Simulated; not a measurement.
Relaxation of OsS (multiplicity 1). Method: PBE0/def2-TZVP with def2 ECPs, unrestricted.

Input:
```yaml
crystal:
  periodic: [false, false, false]
  atoms:
    - { symbol: Os, position_ang: [-0.0131, -0.0213, -1.1531] }
    - { symbol: S, position_ang: [0.0131, 0.0213, 1.1531] }
basis:
  gaussian: { orbitals: def2-TZVP }
hamiltonian:
  xc: pbe0
magnetization:
  spin_polarized: true
  initial_magnetization: 0
relax:
  f_tol: 0.004
  max_steps: 150
  escape_saddle: false
```

Output:

```
[...]
integrals: 0.02 GiB planned
689 factors; their error is unknown
mean field: 0.26 GiB planned
mean field evaluation 1: about -13292.2794 eV, gradient 2.4e1 eV
mean field evaluation 2: about -13255.0205 eV, gradient 7.5e1 eV
mean field evaluation 4: about -13294.6363 eV, gradient 6.0e0 eV
mean field evaluation 8: about -13294.7979 eV, gradient 1.1e-1 eV
mean field evaluation 16: about -13294.8319 eV, gradient 3.8e-5 eV
mean field evaluation 32: about -13296.1044 eV, gradient 4.7e-2 eV
mean field evaluation 64: about -13296.1038 eV, gradient 2.0e-8 eV
mean field evaluation 96: about -13293.0175 eV, gradient 1.9e1 eV
mean field evaluation 128: about -13295.8739 eV, gradient 6.3e-1 eV
mean field evaluation 160: about -13294.7942 eV, gradient 9.3e-1 eV
mean field evaluation 192: about -13296.0674 eV, gradient 6.8e-2 eV
mean field evaluation 224: about -13295.8433 eV, gradient 1.3e-4 eV
mean field evaluation 256: about -13294.8429 eV, gradient 9.9e-3 eV
mean field evaluation 288: about -13296.0337 eV, gradient 5.3e-1 eV
mean field evaluation 320: about -13296.0249 eV, gradient 8.0e-1 eV
mean field -13296.10450928 eV, -488.6228282926 hartree, gradient 4.1e-6 eV, S^2 1.828197; 24 other end points of the search recorded, 0 dependent functions left out
the calculation of the forces begins
reference -13296.10453085 eV, -488.6228290854 hartree; 16, 16 occupied and 61, 61 virtual orbitals, 689 factors
relax step   1: F+E_penalty+E_count = -13296.10450928 eV  Δ(F+E_penalty+E_count) = +0.000e0 eV  max|allowed force component| = 4.624e0 eV/Å  Δτ_max = 0.0000 Å  (1524 SCF iters, accepted)
these checks for a lower state are left out or cut short: starts, cluster_reference, orbital_swaps, neighbouring_geometries, increment
integrals: 0.02 GiB planned
689 factors; their error is unknown
mean field: 0.26 GiB planned
mean field evaluation 352: about -13296.8270 eV, gradient 9.5e-3 eV
mean field evaluation 384: about -13296.7886 eV, gradient 2.6e-2 eV
mean field -13296.82706842 eV, -488.6493818515 hartree, gradient 1.1e-7 eV, S^2 1.390938; 1 other end points of the search recorded, 0 dependent functions left out
the calculation of the forces begins
reference -13296.82708956 eV, -488.6493826282 hartree; 16, 16 occupied and 61, 61 virtual orbitals, 689 factors
relax step   2: F+E_penalty+E_count = -13296.82706842 eV  Δ(F+E_penalty+E_count) = -7.226e-1 eV  max|allowed force component| = 2.643e0 eV/Å  Δτ_max = 0.1782 Å  (344 SCF iters, accepted)
these checks for a lower state are left out or cut short: starts, cluster_reference, orbital_swaps, neighbouring_geometries, increment
integrals: 0.02 GiB planned
689 factors; their error is unknown
mean field: 0.26 GiB planned
mean field evaluation 416: about -13296.8474 eV, gradient 1.6e-6 eV
mean field -13296.90838411 eV, -488.6523701479 hartree, gradient 6.3e-6 eV, S^2 1.559446; 3 other end points of the search recorded, 0 dependent functions left out
the calculation of the forces begins
reference -13296.90840537 eV, -488.6523709292 hartree; 16, 16 occupied and 61, 61 virtual orbitals, 689 factors
relax step   3: F+E_penalty+E_count = -13296.90838411 eV  Δ(F+E_penalty+E_count) = -8.132e-2 eV  max|allowed force component| = 7.426e-1 eV/Å  Δτ_max = 0.0494 Å  (447 SCF iters, accepted)
these checks for a lower state are left out or cut short: starts, cluster_reference, orbital_swaps, neighbouring_geometries, increment
integrals: 0.02 GiB planned
689 factors; their error is unknown
mean field: 0.26 GiB planned
mean field evaluation 448: about -13296.8764 eV, gradient 1.2e1 eV
mean field -13296.91814040 eV, -488.6527286847 hartree, gradient 7.3e-6 eV, S^2 1.520362; 1 other end points of the search recorded, 0 dependent functions left out
the calculation of the forces begins
reference -13296.91816162 eV, -488.6527294648 hartree; 16, 16 occupied and 61, 61 virtual orbitals, 689 factors
relax step   4: F+E_penalty+E_count = -13296.91814040 eV  Δ(F+E_penalty+E_count) = -9.756e-3 eV  max|allowed force component| = 2.766e-2 eV/Å  Δτ_max = 0.0124 Å  (193 SCF iters, accepted)
these checks for a lower state are left out or cut short: starts, cluster_reference, orbital_swaps, neighbouring_geometries, increment
integrals: 0.02 GiB planned
689 factors; their error is unknown
mean field: 0.26 GiB planned
mean field evaluation 480: about -13296.9182 eV, gradient 1.3e-5 eV
mean field -13296.91815293 eV, -488.6527291452 hartree, gradient 6.1e-7 eV, S^2 1.518813; 1 other end points of the search recorded, 0 dependent functions left out
the calculation of the forces begins
reference -13296.91817415 eV, -488.6527299252 hartree; 16, 16 occupied and 61, 61 virtual orbitals, 689 factors
relax step   5: F+E_penalty+E_count = -13296.91815293 eV  Δ(F+E_penalty+E_count) = -1.253e-5 eV  max|allowed force component| = 1.465e-3 eV/Å  Δτ_max = 0.0005 Å  (300 SCF iters, accepted)
integrals: 0.02 GiB planned
689 factors; their error is unknown
mean field: 0.26 GiB planned
mean field evaluation 512: about -13296.1696 eV, gradient 2.0e-3 eV
mean field evaluation 544: about -13296.8582 eV, gradient 6.1e-1 eV
mean field evaluation 576: about -13296.7897 eV, gradient 3.1e-2 eV
mean field evaluation 608: about -13296.8200 eV, gradient 8.0e-2 eV
mean field evaluation 640: about -13296.4157 eV, gradient 6.9e0 eV
mean field evaluation 672: about -13296.5881 eV, gradient 4.3e-5 eV
mean field evaluation 704: about -13273.8461 eV, gradient 4.2e2 eV
mean field evaluation 736: about -13295.4442 eV, gradient 1.0e1 eV
mean field evaluation 768: about -13296.1694 eV, gradient 1.3e-1 eV
mean field -13296.91815293 eV, -488.6527291452 hartree, gradient 6.1e-7 eV, S^2 1.518813; 24 other end points of the search recorded, 0 dependent functions left out
the calculation of the forces begins
reference -13296.91817415 eV, -488.6527299252 hartree; 16, 16 occupied and 61, 61 virtual orbitals, 689 factors
Total energy: -13296.91817415 eV, -488.6527299252 hartree
Atom 0 at    -0.011490    -0.018682    -1.011350 Å, force    -0.000017    -0.000027    -0.001465 eV/Å
Atom 1 at     0.011490     0.018682     1.011350 Å, force     0.000017     0.000027     0.001465 eV/Å
Dipole moment:    -0.005066    -0.008237    -0.445920 e Å
```

Vibrations at the relaxed geometry, end of the output:

```
the calculation of the forces begins
reference -13296.91808261 eV, -488.6527265610 hartree; 16, 16 occupied and 61, 61 virtual orbitals, 689 factors
these checks for a lower state are left out or cut short: stability, starts, cluster_reference, orbital_swaps, neighbouring_geometries, increment
integrals: 0.02 GiB planned
689 factors; their error is unknown
mean field: 0.26 GiB planned
mean field -13296.91805337 eV, -488.6527254866 hartree, gradient 3.2e-6 eV, S^2 1.514748; 0 other end points of the search recorded, 0 dependent functions left out
the calculation of the forces begins
reference -13296.91807459 eV, -488.6527262665 hartree; 16, 16 occupied and 61, 61 virtual orbitals, 689 factors
Total energy: -13296.91817408 eV, -488.6527299226 hartree
Atom 0 at    -0.011490    -0.018682    -1.011350 Å, force    -0.000017    -0.000027    -0.001466 eV/Å
Atom 1 at     0.011490     0.018682     1.011350 Å, force     0.000017     0.000027     0.001466 eV/Å
Dipole moment:    -0.005066    -0.008237    -0.445920 e Å
Vibrations: 550.23 cm⁻¹, zero-point energy 0.034110 eV
```

Outcome: the intended bonds are there; minimum. With <S²> = 1.52, this M_S = 0 solution mixes singlet and higher spin states and is not a pure singlet. Spin–orbit coupling is left out, which matters for heavy atoms. At this level the state lies 16.5 kcal/mol above the end found at multiplicity 5. Bonds are judged by distance (1.2 times the sum of covalent radii, 1.32 for bridging hydrogen, 1.5 where pieces are held stiffly; atoms across a flat four-ring of two O, N, S or halogen bridges, and doubly bridged s-block atoms, are not joined).
